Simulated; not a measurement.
`C[O][AlH][CH2]F` + `[Cl][SnH2][SeH]` → `C[Se][SnH2][Cl]` + `[OH][AlH][CH2]F`  (substitution at a C–O bond)

Gas-phase electronic energies from the program, PBE0-D4/def2-TZVP geometries. CBS: MP2 limit from def2 TZ/QZ plus the TZ coupled-cluster correction, frozen cores. DFT in def2-TZVPP. B3LYP here is the variant with VWN-RPA as its local correlation; programs differ in this. Elements past krypton have def2 core potentials. For Se, Sn outer-core shells are correlated without core-valence functions, which leaves a few kJ/mol of doubt a bond. Scalar relativity is left out up to krypton. Each species was taken in one conformer, which may not be the lowest.

```json
{"level": "PBE-D4", "ΔE (kcal/mol)": "-12.6", "difference from CCSD(T)/CBS": "1.2"}
{"level": "r2SCAN-D4", "ΔE (kcal/mol)": "-12.2", "difference from CCSD(T)/CBS": "1.6"}
{"level": "B3LYP-D4", "ΔE (kcal/mol)": "-11.6", "difference from CCSD(T)/CBS": "2.2"}
{"level": "ωB97X-V", "ΔE (kcal/mol)": "-11.4", "difference from CCSD(T)/CBS": "2.4"}
{"level": "ωB97M-V", "ΔE (kcal/mol)": "-12.2", "difference from CCSD(T)/CBS": "1.6"}
{"level": "B2PLYP", "ΔE (kcal/mol)": "-12.1", "difference from CCSD(T)/CBS": "1.7"}
{"level": "PBE", "ΔE (kcal/mol)": "-12.1", "difference from CCSD(T)/CBS": "1.7"}
{"level": "r2SCAN", "ΔE (kcal/mol)": "-12.1", "difference from CCSD(T)/CBS": "1.7"}
{"level": "PBE0", "ΔE (kcal/mol)": "-12.0", "difference from CCSD(T)/CBS": "1.8"}
{"level": "HF/def2-TZVPP", "ΔE (kcal/mol)": "-8.9", "difference from CCSD(T)/CBS": "4.9"}
{"level": "MP2/def2-TZVPP", "ΔE (kcal/mol)": "-15.1", "difference from CCSD(T)/CBS": "-1.3"}
{"level": "CCSD/def2-TZVPP", "ΔE (kcal/mol)": "-12.4", "difference from CCSD(T)/CBS": "1.4"}
{"level": "CCSD(T)/def2-TZVPP", "ΔE (kcal/mol)": "-13.0", "difference from CCSD(T)/CBS": "0.8"}
{"level": "SCS-MP2/def2-QZVPP", "ΔE (kcal/mol)": "-14.0", "difference from CCSD(T)/CBS": "-0.2"}
{"level": "HF/CBS(def2)", "ΔE (kcal/mol)": "-8.8", "difference from CCSD(T)/CBS": "5.0"}
{"level": "CCSD/CBS(def2)", "ΔE (kcal/mol)": "-13.2", "difference from CCSD(T)/CBS": "0.6"}
{"level": "CCSD(T)/CBS", "ΔE (kcal/mol)": "-13.8", "difference from CCSD(T)/CBS": "0"}
```

Largest T1 diagnostic among the species: 0.012.

The D4 term adds −0.9 kcal/mol with B3LYP and −0.5 kcal/mol with PBE0; it sums over pairs of atoms, weighted by their polarisabilities, and B3LYP, whose exchange is more repulsive, gets the larger term. In def2-TZVPP, CCSD(T) changes the Hartree–Fock value by −4.0 kcal/mol (the triples alone add −0.6 kcal/mol) and MP2 changes it by −6.2 kcal/mol.

CCSD(T)/CBS has its own doubt, a few kJ/mol and more with outer-core shells, so smaller differences from it don't rank the levels.

Wall-clock times of runs on species here (6 to 11 atoms): PBE-D4/def2-TZVPP single point (4 runs), 2.1 to 3.4 s each; B3LYP-D4/def2-TZVPP single point (4 runs), 3.5 to 6.5 s each; wB97X-V/def2-TZVPP single point (4 runs), 7 to 12 s each; wB97M-V/def2-TZVPP single point (4 runs), 11 to 16 s each; PBE0-D4/def2-TZVP relaxation (4 runs), 21 to 96 s each; CCSD(T)/def2-TZVPP single point (4 runs), 61 s to 4.7 min each. They ran on 2 to 4 threads of various Arm Neoverse processors (where recorded). Some hosts were shared, and the program was a development build.
